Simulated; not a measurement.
Born–Oppenheimer molecular dynamics of H3Sb + H4N (9 atoms, charge 1, multiplicity 1). It starts from a relaxed structure.

These are results of RKS PBE0/def2-SVP, not measurements.

| Item | Value |
| --- | --- |
| ensemble | NVT, Langevin thermostat |
| time step | 0.5 fs |
| steps asked | 150 |
| set temperature | 1000 K |
| friction | 1 /fs |
| seed | 390476 |

First frame:

```xyz
9
Properties=species:S:1:pos:R:3
N 0.007 0.190 -1.392
H -0.320 0.154 -0.392
H 0.951 0.593 -1.426
H -0.636 0.772 -1.944
H 0.027 -0.762 -1.779
Sb -0.247 -0.246 2.451
H -1.175 0.226 1.048
H 0.323 -1.615 1.577
H 1.072 0.687 1.856
```

Q: What does the run give?

A: All steps were run.

- steps done: 150
- time covered: 75 fs
- mean temperature over the second half: 1046 K
- spread of the potential energy over the second half: 23.1 meV per atom
- mean potential energy of the second half above the start: 73.4 meV per atom

A run of 0.075 ps of so small a system gives no equilibrium averages. The friction is so strong that the motion is overdamped, so the time scale means little. Limits of this set-up: the dipole of an ion depends on the origin.

Q: What happens to the structure?

A: The same pairs are bonded in the first frame and the last. Pairs count as bonded within 1.25 times the sum of covalent radii (0.12 Å more for H–H). This is one draw of velocities; another would differ in detail.

Q: How do temperature and energy run in time?

A: 
```csv
time (fs),T (K),potential energy less start (eV)
0.0,889,0.000
6.0,1197,0.239
12.0,1471,0.530
18.0,633,0.522
24.0,1211,0.531
30.0,1190,0.514
36.0,748,0.888
42.0,1168,0.795
48.0,849,0.690
54.0,1140,0.916
60.0,992,0.436
66.0,1232,0.479
72.0,777,0.593
```

Time of the run: 5.1 min on 1 thread of Arm Neoverse V1, on a shared host, peak memory 0.12 GiB.
